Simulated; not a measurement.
Exchange energies: the exact (Fock) value of the Kohn-Sham orbitals and density-functional approximations, as 100 (|E| - |E exact|)/|E exact|, negative where the magnitude is too small. Species: Pd [Kr] 4d10; Hs+ [Rn] 5f14 6d5 7s2. Calculated with a radial shooting solver on a logarithmic mesh with Libxc functionals: non-relativistic Kohn-Sham, PBE, spin-polarised, spherical densities, point nucleus. Every spin shell is full or empty, so the densities are truly spherical. Functionals are evaluated on that one density, not self-consistently.

functional,Pd,Hs+
exact (hartree),-138.957,-561.114
LDA,-4.95,-3.32
PW86,-0.08,-0.49
OPTX,+1.21,+2.23
SOGGA,-2.28,-1.60
B86b,+0.07,-0.04
EV93,-0.18,-0.59
APBE,+0.40,+0.18
MVS,+0.11,+0.02

Of two timed runs behind this, the shorter took 0.19 s of wall time and the longer 0.31 s, on one thread (processor not recorded).
